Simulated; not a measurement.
The numbers below are computed, except where a source is named.
Og, 118 electrons, occupied as [Rn] 5f14 6d10 7s2 7p6 (a chosen configuration; the ground configuration is not known).

Code: a radial shooting solver on a logarithmic mesh with Libxc functionals. Model: Dirac Kohn-Sham, BLYP, spin-unpolarised, spherical densities, finite nucleus; Fermi nuclear charge, rms radius 6.14 fm (estimated from 0.836 A^(1/3) + 0.57 fm).

Energy parts (Ry):
part                        energy
total                 -109688.8258
kinetic                167649.1368
electron-nucleus      -313953.4191
Hartree                 38190.6565
exchange-correlation    -1575.2000

Orbitals (lengths in bohr, moments of r in powers of bohr):
| orbital | occ. | eigenvalue (Ry) | <r^4> |
|---|---|---|---|
| 1s1/2 | 2 | -16284.93 | 4.395e-08 |
| 2s1/2 | 2 | -3401.203 | 5.036e-06 |
| 2p1/2 | 2 | -3336.470 | 2.486e-06 |
| 2p3/2 | 4 | -2250.339 | 9.221e-06 |
| 3s1/2 | 2 | -923.5959 | 0.0001849 |
| 3p1/2 | 2 | -887.4015 | 0.0001448 |
| 3p3/2 | 4 | -622.3051 | 0.0003706 |
| 3d3/2 | 4 | -561.1077 | 0.0002200 |
| 3d5/2 | 6 | -519.2288 | 0.0002753 |
| 4s1/2 | 2 | -271.8089 | 0.003454 |
| 4p1/2 | 2 | -253.0216 | 0.003245 |
| 4p3/2 | 4 | -176.1363 | 0.007204 |
| 4d3/2 | 4 | -145.9856 | 0.006681 |
| 4d5/2 | 6 | -134.3852 | 0.008001 |
| 4f5/2 | 6 | -94.99920 | 0.006263 |
| 4f7/2 | 8 | -91.52752 | 0.006806 |
| 5s1/2 | 2 | -75.06642 | 0.04803 |
| 5p1/2 | 2 | -66.26019 | 0.05086 |
| 5p3/2 | 4 | -43.36071 | 0.1100 |
| 5d3/2 | 4 | -30.29884 | 0.1379 |
| 5d5/2 | 6 | -27.20153 | 0.1656 |
| 5f5/2 | 6 | -11.52281 | 0.2852 |
| 5f7/2 | 8 | -10.80292 | 0.3129 |
| 6s1/2 | 2 | -16.02148 | 0.7218 |
| 6p1/2 | 2 | -12.55501 | 0.8915 |
| 6p3/2 | 4 | -7.08246 | 2.190 |
| 6d3/2 | 4 | -2.86347 | 4.965 |
| 6d5/2 | 6 | -2.35221 | 6.484 |
| 7s1/2 | 2 | -1.97051 | 19.55 |
| 7p1/2 | 2 | -1.06308 | 37.94 |
| 7p3/2 | 4 | -0.39413 | 177.0 |

The highest occupied level is 7p3/2 at -5.362 eV. Summed over all electrons, <r^2> = 99.42 bohr^2, which gives a Langevin (diamagnetic) susceptibility term of -78.7 x 10^-6 cm^3/mol. The density falls to 0.001 e/bohr^3 at r = 4.89 bohr. The electron density at the nucleus is 6.104e+07 e/bohr^3.

The run behind this needed 0.19 s on one thread (processor not recorded).
